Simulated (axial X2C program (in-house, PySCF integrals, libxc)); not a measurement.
## FrH⁻: cheaper levels and CCSD(T), 2c

Calculated with an in-house relativistic program for diatomic molecules. Two-component (2c) means X2C with spin–orbit coupling and atomic mean-field two-electron Coulomb and Gaunt terms. Basis: Fr dyall-acv3z [17s19p13d6f1g], H dyall-av3z [7s3p2d] (cores contracted in-house); Gaussian nuclei, density fitting, unrestricted open shells. Masses: Fr 223.020 u, H 1.008 u.

State: Ω = 1/2 (⟨Sz⟩ = 0.50, ⟨Lz⟩ = 0.00 at HF); fragments Fr + H- for PBE0, MP2, CCSD, BHandHLYP, CCSD(T); Fr- + H for HF.

```
    level  Re (Å)  ωe (cm⁻¹)  De (eV)
     PBE0   2.665      715.3     1.36
       HF   2.774      683.8      n/a
      MP2   2.689      709.8     1.26
     CCSD   2.726      677.5     1.21
BHandHLYP   2.699      702.8     1.26
```

Correlated methods: 11 electrons correlated (number of frozen shells: Fr 5 s, 4 p, 3 d, 1 f; H none), 263 virtual spin orbitals or spinors in MP2, 90 natural virtuals in coupled cluster.

CCSD(T), same Hamiltonian and basis:

Re = 2.719 Å, ωe = 681.4 cm⁻¹, De = 1.21 eV; T1 = 0.015 (Lee–Taylor normalisation).

**Question.** Give the differences from CCSD(T) in the columns below.

**Answer.** 

```
    level  ΔRe (Å)  Δωe (cm⁻¹)  ΔDe (eV)
     PBE0   -0.054          34      0.15
       HF    0.055           2       n/a
      MP2   -0.030          28      0.05
     CCSD    0.007          -4      0.00
BHandHLYP   -0.020          21      0.05
```

Occupations by symmetry block were frozen at the best pattern of an incomplete PBE0 search. De is counted from the lowest determinant-based energies of the atoms at the same level, without counterpoise correction. De is not given where an atomic determinant may have missed its ground term or J level, or where the truncated virtual space spoils (T). Density functionals use the spin component along the axis (collinear). Coupled cluster ran in a truncated set of natural virtual spinors; the MP2 energy of the rest was added. (T) has no such correction and the atoms are truncated less, which lowers De at CCSD(T) by a hundredth of an eV or more. PBE0 can misorder states that lie within some tenths of an eV, so this need not be the ground state of the molecule. The nearest other 2c determinant of the search, Ω = 3/2, lies 0.31 eV up at the distance of the search. The highest occupied level of some functionals is positive through self-interaction error; at Hartree–Fock it is bound.

Time and hardware: 5 timed runs behind this (inputs of 2 atoms) took 10 to 32 s of wall time each (median 12 s), on one thread of Arm Neoverse V2. The hosts were shared with other jobs, which can slow a run.
